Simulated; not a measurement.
Results of a calculation; reference values are marked as such.
U3+, 89 electrons, occupied as [Rn] 5f2 7s1 (not the ground configuration).

Level of theory: scalar-relativistic Kohn-Sham, BLYP, spin-polarised, spherical densities, point nucleus; open shells are filled with parallel spins first (spin-orbit coupling, left out, can overturn this in heavy ions) (a radial shooting solver on a logarithmic mesh with Libxc functionals).

Energy parts (eV):
total: -761342.25
kinetic: 896696.54
electron-nucleus: -1925837.54
Hartree: 280645.86
exchange-correlation: -12847.11

Orbitals (lengths in bohr, moments of r in powers of bohr; <r^-3> diverges for s and p1/2; r(max) is where P^2 peaks; r(90%) holds 90 % of the orbital's charge):
\begin{tabular}{lrrrrrr}
orbital & occ. & eigenvalue (eV) & r(max) & <r^2> & r(90%) & <r^-3> \\ \hline
1s up & 1 & -116149.9 & 0.008112 & 0.0002612 & 0.0253 & - \\
1s down & 1 & -116149.9 & 0.008112 & 0.0002612 & 0.0253 & - \\
2s up & 1 & -21741.17 & 0.04826 & 0.003904 & 0.0895 & - \\
2s down & 1 & -21741.16 & 0.04826 & 0.003904 & 0.0895 & - \\
2p up & 3 & -18054.38 & 0.04127 & 0.003496 & 0.0874 & 47550 \\
2p down & 3 & -18054.37 & 0.04127 & 0.003496 & 0.0874 & 47550 \\
3s up & 1 & -5511.423 & 0.1366 & 0.02501 & 0.217 & - \\
3s down & 1 & -5511.222 & 0.1366 & 0.02501 & 0.217 & - \\
3p up & 3 & -4488.636 & 0.1395 & 0.02685 & 0.228 & 11530 \\
3p down & 3 & -4488.427 & 0.1395 & 0.02685 & 0.228 & 11530 \\
3d up & 5 & -3604.552 & 0.1140 & 0.02236 & 0.214 & 1281 \\
3d down & 5 & -3604.388 & 0.1140 & 0.02236 & 0.214 & 1281 \\
4s up & 1 & -1426.370 & 0.3042 & 0.1156 & 0.458 & - \\
4s down & 1 & -1426.227 & 0.3042 & 0.1156 & 0.458 & - \\
4p up & 3 & -1092.462 & 0.3254 & 0.1351 & 0.498 & 3032 \\
4p down & 3 & -1092.339 & 0.3254 & 0.1351 & 0.498 & 3031 \\
4d up & 5 & -757.5073 & 0.3285 & 0.1475 & 0.530 & 306.7 \\
4d down & 5 & -757.3736 & 0.3285 & 0.1474 & 0.529 & 306.7 \\
4f up & 7 & -402.4953 & 0.2854 & 0.1472 & 0.550 & 68.46 \\
4f down & 7 & -402.2915 & 0.2854 & 0.1472 & 0.549 & 68.46 \\
5s up & 1 & -340.1316 & 0.6327 & 0.4965 & 0.940 & - \\
5s down & 1 & -339.4483 & 0.6324 & 0.4955 & 0.939 & - \\
5p up & 3 & -236.9560 & 0.7035 & 0.6323 & 1.07 & 717.0 \\
5p down & 3 & -236.0449 & 0.7029 & 0.6307 & 1.07 & 719.9 \\
5d up & 5 & -128.5573 & 0.7960 & 0.8798 & 1.28 & 59.17 \\
5d down & 5 & -127.4010 & 0.7947 & 0.8774 & 1.28 & 59.50 \\
5f up & 2 & -31.3710 & 1.043 & 2.151 & 2.11 & 6.229 \\
5f down & 0 & -30.1103 & 1.041 & 2.177 & 2.13 & 6.205 \\
6s up & 1 & -75.8324 & 1.336 & 2.321 & 2.04 & - \\
6s down & 1 & -74.5945 & 1.338 & 2.332 & 2.05 & - \\
6p up & 3 & -49.8388 & 1.580 & 3.399 & 2.49 & 127.7 \\
6p down & 3 & -48.8020 & 1.585 & 3.418 & 2.50 & 126.0 \\
7s up & 1 & -24.1265 & 2.974 & 11.13 & 4.44 & - \\
7s down & 0 & -23.3360 & 2.990 & 11.32 & 4.48 & - \\
\end{tabular}

The highest occupied level is 7s up at -24.127 eV. The configuration is held as typed, so some empty levels lie below it. Summed over all electrons, <r^2> = 59.14 bohr^2, which gives a Langevin (diamagnetic) susceptibility term of -46.8 x 10^-6 cm^3/mol. The density falls to 0.001 e/bohr^3 at r = 4.20 bohr. Spin moment in Bohr magnetons: 3.

Run time: the run behind this took 0.42 s of wall time on one thread (processor not recorded).
